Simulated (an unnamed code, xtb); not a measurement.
One start, two levels: Ge2H10Si2 (intended: SMILES [SiH3][SiH]([GeH3])[GeH3]), every atom displaced at random, sigma 0.30 A.

```xyz
14

Si    -1.9979    -0.1471    -0.3686
Si    -0.1228     0.3802     0.6098
Ge     1.4150    -1.7488     0.8353
Ge     1.0069     2.2560    -1.1069
H     -3.3634    -0.5255     0.9036
H     -1.9525    -1.5303    -1.3829
H     -2.7592     0.6876    -0.2112
H     -0.1070     0.7119     2.0671
H      0.7328    -1.4834     2.5334
H      1.3753    -2.7557    -0.3025
H      2.4932    -0.6795     1.6372
H      2.1416     1.6932    -0.8981
H      0.2175     2.8560    -1.8391
H      0.9201     0.2854    -2.4771
```
Charge 0, spin multiplicity 1.

With GFN2-xTB as run in xtb 6.7.1 the first stationary point (minimum) lies 271.4 kcal/mol below the start; the intended bonds are there; point group Cs.

What does PBE0/def2-TZVP, restricted as run in the unnamed code give from the same start?

The same connectivity: the first stationary point (minimum) lies 286.1 kcal/mol below the start; the intended bonds are there; point group Cs.
Bonds (Å): Si1–Si2 2.339, Si1–H5 1.488, Si1–H6 1.488, Si1–H7 1.488, Si2–Ge3 2.384, Si2–Ge4 2.384, Si2–H8 1.492, Ge3–H9 1.539, Ge3–H10 1.538, Ge3–H11 1.539, Ge4–H12 1.539, Ge4–H13 1.539, Ge4–H14 1.538; angles (°): Si2–Si1–H5 110.6, Si2–Si1–H6 109.5, Si2–Si1–H7 110.7, H5–Si1–H6 108.6, H5–Si1–H7 108.7, H6–Si1–H7 108.6, Si1–Si2–Ge3 110.5, Si1–Si2–Ge4 110.6, Si1–Si2–H8 108.9, Ge3–Si2–Ge4 110.1, Ge3–Si2–H8 108.3, Ge4–Si2–H8 108.3, Si2–Ge3–H9 110.8, Si2–Ge3–H10 110.1 (the first ones only). PBE0: Another start of this set ends 5.63 kcal/mol lower at this level ([SiH3][GeH]([SiH3])[GeH3]; Cs). Bonds are judged by distance (1.2 times the sum of covalent radii, 1.32 for bridging hydrogen, 1.5 where pieces are held stiffly; atoms across a flat four-ring of two O, N, S or halogen bridges, and doubly bridged s-block atoms, are not joined).
